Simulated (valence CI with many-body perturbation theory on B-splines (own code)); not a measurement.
**E1 line list for Ts³⁴⁺**

Computed by valence CI with perturbative core correlation (CI+MBPT): five valence electrons over a frozen Dirac-Fock core [Xe] 4f14 5d10, radial functions for each j: 7 s, 7 p, 7 d, 7 f, 4 g, 2 h, with the one-electron correlation potential Σ1 (screened to all orders), the two-electron term Σ2, the three-electron term Σ3, Breit, model QED; selected single and double excitations, second order for the rest, scaled by the run's own slope (own B-spline code, finite nucleus).

The last digits are not significant, and no measured levels were compared; by estimate large intervals hold to a few tenths of a per cent, small ones and those within an open d or f shell to about a per cent. Among the levels kept, up to 890 cm⁻¹ of a level comes from second order outside the variational space, and about a tenth of that is noise between levels of different J, which matters for small intervals. The start configuration was taken from a lighter ion of the sequence.

Lines 101 to 150 of 538 in falling wavelength, among levels below 346520 cm⁻¹, chosen from the strongest by gf and those to the six lowest levels. Wavelengths and rates use the calculated energies. Electric multipoles are in the length gauge, E1 and E2 with the static RPA response of the core. Weak lines are less certain than strong ones. Lines between different terms over intervals too small for the method are left out, as are lines whose strength nearly cancels. Where a level lies close to another of its J and parity, the split of strength between their lines is uncertain. The highest levels of a list are the least certain.

Levels are named by their leading jj configuration (3d3/2^4 stands for four electrons in 3d with j = 3/2), which in mixed levels can hold well under half, so a name can repeat and another be missing. Letters in brackets count levels of one name in rising energy.

```
λ vac (Å)                            Upper                          Lower   A (s⁻¹)  S (a.u.)
     1125      (5f5/2^2 5f7/2^3) J=5/2 [e]   (5f5/2^3 5f7/2 6s) J=5/2 [c]  1.31e+04  5.51e-05
     1121  (5f5/2^2 5f7/2^2 6s) J=11/2 [a]   (5f5/2^3 5f7/2^2) J=13/2 [b]  1.45e+04  1.21e-04
     1118     (5f5/2^3 5f7/2 6s) J=5/2 [b]      (5f5/2^4 5f7/2) J=5/2 [b]  8.30e+04  3.43e-04
     1111     (5f5/2^2 5f7/2^3) J=13/2 [c]  (5f5/2^3 5f7/2 6s) J=15/2 [a]  9.23e+03  8.74e-05
     1099   (5f5/2^2 5f7/2^2 6s) J=9/2 [d]    (5f5/2^3 5f7/2^2) J=9/2 [f]  1.23e+04  8.08e-05
     1096     (5f5/2^2 5f7/2^3) J=17/2 [c]      (5f5/2^3 5f7/2 6s) J=17/2  7.20e+03  8.43e-05
     1094      (5f5/2^3 5f7/2^2) J=7/2 [c]             (5f5/2^4 6s) J=9/2  8.86e+03  4.58e-05
     1088     (5f5/2^3 5f7/2 6s) J=7/2 [d]    (5f5/2^3 5f7/2^2) J=9/2 [a]  1.01e+04  5.14e-05
     1073     (5f5/2^3 5f7/2 6s) J=9/2 [f]   (5f5/2^3 5f7/2^2) J=11/2 [b]  1.24e+04  7.54e-05
     1068  (5f5/2^2 5f7/2^2 6s) J=13/2 [b]   (5f5/2^3 5f7/2^2) J=15/2 [c]  8.33e+03  7.01e-05
     1064   (5f5/2^2 5f7/2^2 6s) J=9/2 [e]    (5f5/2^3 5f7/2^2) J=9/2 [f]  7.07e+03  4.20e-05
     1058   (5f5/2^2 5f7/2^2 6s) J=7/2 [d]    (5f5/2^3 5f7/2^2) J=9/2 [f]  1.65e+04  7.72e-05
     1058      (5f5/2^2 5f7/2^3) J=9/2 [h]   (5f5/2^3 5f7/2 6s) J=9/2 [d]  1.06e+04  6.21e-05
     1057               (5f5/2^4 6s) J=1/2          (5f5/2^4 5f7/2) J=1/2  5.91e+02  6.90e-07
     1056  (5f5/2^2 5f7/2^2 6s) J=11/2 [c]   (5f5/2^3 5f7/2^2) J=13/2 [d]  2.47e+04  1.73e-04
     1056   (5f5/2^2 5f7/2^2 6s) J=1/2 [b]    (5f5/2^3 5f7/2^2) J=3/2 [d]  6.40e+04  7.44e-05
     1050     (5f5/2^3 5f7/2 6s) J=5/2 [d]      (5f5/2^4 5f7/2) J=3/2 [b]  4.18e+04  1.43e-04
     1037  (5f5/2^2 5f7/2^2 6s) J=13/2 [c]   (5f5/2^3 5f7/2^2) J=13/2 [d]  8.66e+03  6.67e-05
     1033     (5f5/2^3 5f7/2 6s) J=9/2 [f]    (5f5/2^3 5f7/2^2) J=9/2 [c]  1.22e+04  6.64e-05
     1029   (5f5/2^2 5f7/2^2 6s) J=7/2 [a]    (5f5/2^3 5f7/2^2) J=9/2 [d]  2.49e+04  1.07e-04
     1029   (5f5/2^2 5f7/2^2 6s) J=5/2 [b]    (5f5/2^3 5f7/2^2) J=5/2 [d]  8.67e+04  2.80e-04
     1021  (5f5/2^2 5f7/2^2 6s) J=17/2 [a]   (5f5/2^3 5f7/2^2) J=17/2 [b]  4.94e+03  4.67e-05
     1020      (5f5/2^3 5f7/2^2) J=3/2 [d]             (5f5/2^4 6s) J=5/2  3.57e+04  7.48e-05
     1019      (5f5/2^3 5f7/2^2) J=7/2 [d]             (5f5/2^4 6s) J=9/2  4.91e+04  2.05e-04
     1018   (5f5/2^2 5f7/2^2 6s) J=5/2 [c]    (5f5/2^3 5f7/2^2) J=7/2 [d]  2.00e+04  6.24e-05
     1017      (5f5/2^3 5f7/2^2) J=9/2 [d]             (5f5/2^4 6s) J=7/2  8.29e+03  4.30e-05
     1016     (5f5/2^3 5f7/2 6s) J=3/2 [b]      (5f5/2^4 5f7/2) J=5/2 [b]  2.05e+04  4.24e-05
     1014     (5f5/2^2 5f7/2^3) J=11/2 [e]   (5f5/2^3 5f7/2 6s) J=9/2 [b]  6.93e+03  4.27e-05
     1013  (5f5/2^2 5f7/2^2 6s) J=11/2 [f]   (5f5/2^3 5f7/2^2) J=13/2 [e]  1.73e+04  1.07e-04
     1012     (5f5/2^2 5f7/2^3) J=13/2 [e]  (5f5/2^3 5f7/2 6s) J=15/2 [b]  5.88e+03  4.21e-05
     1012   (5f5/2^2 5f7/2^2 6s) J=7/2 [c]    (5f5/2^3 5f7/2^2) J=7/2 [e]  3.88e+04  1.59e-04
     1008      (5f5/2^2 5f7/2^3) J=9/2 [e]   (5f5/2^3 5f7/2 6s) J=9/2 [b]  2.40e+04  1.22e-04
     1008  (5f5/2^2 5f7/2^2 6s) J=13/2 [c]   (5f5/2^3 5f7/2^2) J=11/2 [e]  1.28e+04  9.03e-05
     1006      (5f5/2^3 5f7/2^2) J=1/2 [c]             (5f5/2^4 6s) J=1/2  9.31e+04  9.35e-05
     1002  (5f5/2^2 5f7/2^2 6s) J=13/2 [f]   (5f5/2^3 5f7/2^2) J=13/2 [e]  1.90e+04  1.32e-04
     1002     (5f5/2^3 5f7/2 6s) J=3/2 [c]      (5f5/2^4 5f7/2) J=3/2 [b]  4.75e+04  9.43e-05
    999.2   (5f5/2^2 5f7/2^2 6s) J=9/2 [f]    (5f5/2^3 5f7/2^2) J=9/2 [f]  1.94e+04  9.55e-05
    986.0     (5f5/2^2 5f7/2^3) J=11/2 [g]  (5f5/2^3 5f7/2 6s) J=13/2 [b]  1.48e+04  8.41e-05
    983.0    (5f5/2^3 5f7/2 6s) J=11/2 [c]     (5f5/2^4 5f7/2) J=11/2 [b]  9.32e+04  5.24e-04
    982.2  (5f5/2^2 5f7/2^2 6s) J=11/2 [b]   (5f5/2^3 5f7/2^2) J=11/2 [c]  3.90e+04  2.19e-04
    980.4    (5f5/2^3 5f7/2 6s) J=13/2 [a]         (5f5/2^4 5f7/2) J=13/2  6.21e+03  4.04e-05
    972.4     (5f5/2^3 5f7/2 6s) J=7/2 [a]      (5f5/2^4 5f7/2) J=9/2 [a]  3.26e+04  1.18e-04
    970.6      (5f5/2^3 5f7/2^2) J=9/2 [e]             (5f5/2^4 6s) J=9/2  2.84e+04  1.28e-04
    963.0  (5f5/2^2 5f7/2^2 6s) J=17/2 [a]   (5f5/2^3 5f7/2^2) J=15/2 [b]  8.79e+03  6.97e-05
    961.3     (5f5/2^3 5f7/2 6s) J=7/2 [b]      (5f5/2^4 5f7/2) J=7/2 [b]  2.28e+04  7.98e-05
    961.0   (5f5/2^2 5f7/2^2 6s) J=9/2 [b]   (5f5/2^3 5f7/2^2) J=11/2 [c]  3.11e+04  1.36e-04
    959.5   (5f5/2^2 5f7/2^2 6s) J=9/2 [d]    (5f5/2^3 5f7/2^2) J=9/2 [e]  1.10e+04  4.78e-05
    958.9     (5f5/2^3 5f7/2 6s) J=5/2 [d]      (5f5/2^4 5f7/2) J=5/2 [b]  3.01e+04  7.85e-05
    954.1   (5f5/2^2 5f7/2^2 6s) J=7/2 [f]    (5f5/2^3 5f7/2^2) J=9/2 [f]  3.23e+04  1.11e-04
    948.1    (5f5/2^3 5f7/2 6s) J=13/2 [a]     (5f5/2^4 5f7/2) J=11/2 [a]  1.90e+04  1.12e-04
```

Timing: the calculation behind this needed 22 min of wall time on one thread of Intel Xeon at 2.3 GHz. The host was shared, so the time is rough.
